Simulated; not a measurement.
Results of a calculation; reference values are marked as such.
Fl, 114 electrons, occupied as [Rn] 5f14 6d10 7s2 7p2 (a chosen configuration; the ground configuration is not known). Code: a radial shooting solver on a logarithmic mesh with Libxc functionals. Model: scalar-relativistic Kohn-Sham, r2SCAN, spin-unpolarised, spherical densities, finite nucleus; meta-GGA in the generalised Kohn-Sham scheme; Fermi nuclear charge, rms radius 6.1 fm (estimated from 0.836 A^(1/3) + 0.57 fm).

Normalised radial functions P(r) = r R(r), r in bohr:

r              5f       6p
0.001371   0.0000   0.0110
0.001903   0.0000   0.0179
0.002621   0.0000   0.0285
0.003638   0.0000   0.0453
0.005011   0.0001   0.0700
0.006956   0.0002   0.1060
0.009579   0.0006   0.1519
0.0133     0.0018   0.2044
0.01846    0.0056   0.2440
0.02542    0.0160   0.2357
0.03529    0.0440   0.1341
0.0486     0.1087  -0.0684
0.06746    0.2448  -0.2881
0.0929     0.4627  -0.2989
0.129      0.7116   0.0439
0.179      0.7760   0.4329
0.2465     0.3970   0.2471
0.3422    -0.4389  -0.4467
0.4713    -1.1970  -0.5671
0.6543    -1.3340   0.3097
0.901     -0.9027   1.0892
1.251     -0.3877   0.9964
1.736     -0.1040   0.4628
2.391     -0.0170   0.1210
3.319     -0.0014   0.0154
4.571     0.0000   0.0009
6.346     0.0000   0.0000
8.739     0.0000   0.0000
12.13     0.0000   0.0000

5f: eigenvalue -100.03 eV, 1 radial node at r = 0.292 bohr, <r> = 0.672 bohr, 90 % of the charge inside 1.01 bohr. 6p: eigenvalue -79.395 eV, 4 radial nodes at r = 0.0442, 0.125, 0.279, 0.595 bohr, <r> = 1.11 bohr, 90 % of the charge inside 1.58 bohr.

Timing: the run behind this took 0.21 s of wall time on one thread (processor not recorded).
